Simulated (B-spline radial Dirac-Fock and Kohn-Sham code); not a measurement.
# X-ray scattering factor of Es⁶⁵⁺

System: Es⁶⁵⁺ in the configuration [Ar] 3d10 4s2 4p4.

Input of the calculation (task.json; shells as n, l, electrons):

```json
{"items": [{
  "Z": 99,
  "q": 65,
  "cfg": [[1, 0, 2], [2, 0, 2], [2, 1, 6], [3, 0, 2], [3, 1, 6], [3, 2, 10], [4, 0, 2], [4, 1, 4]],
  "A": 252,
  "rrms": 5.8505,
  "do": ["scatter"],
  "s": [0.0, 0.07, 0.09, 0.11, 0.14, 0.17, 0.21, 0.25, 0.31, 0.39, 0.48, 0.59, 0.72, 0.89, 1.09, 1.35, 1.66, 2.05, 2.52, 3.11, 3.83, 4.71, 5.81],
  "pz": [0, 0.1, 0.2, 0.3, 0.4, 0.5, 0.6, 0.8, 1.0, 1.2, 1.4, 1.6, 1.8, 2.0, 2.5, 3.0, 4.0, 5.0, 7.0, 10.0, 15.0, 20.0, 30.0, 40.0, 60.0, 100.0],
  "hv_scatter": [2000, 5000, 8047.8, 20000, 30000, 50000, 100000, 500000]
}]}
```

Command: `python xray_run.py task.json out`

Method: Dirac-Fock orbitals of the configuration average with a finite nucleus. Computed with an atomic code on a B-spline grid. f₀ is the Fourier transform of the spherical electron density, S the Waller-Hartree incoherent function, and s = sin θ/λ.

```tsv
s (Å⁻¹)	f₀	S
0	34.000	0.000
0.07	33.969	0.031
0.09	33.950	0.052
0.11	33.925	0.078
0.14	33.878	0.125
0.17	33.821	0.184
0.21	33.727	0.280
0.25	33.614	0.394
0.31	33.410	0.600
0.39	33.075	0.933
0.48	32.618	1.381
0.59	31.952	2.015
0.72	31.034	2.860
0.89	29.664	4.064
1.09	27.884	5.538
1.35	25.457	7.427
1.66	22.622	9.528
2.05	19.422	11.879
2.52	16.249	14.296
3.11	13.150	16.815
3.83	10.261	19.386
4.71	7.742	22.034
5.81	5.923	24.679
```

f₀ starts at the number of electrons, 34, and has fallen to half at s ≈ 2.41 Å⁻¹. The sum of ⟨r²⟩ over the electrons is 0.8465 bohr².
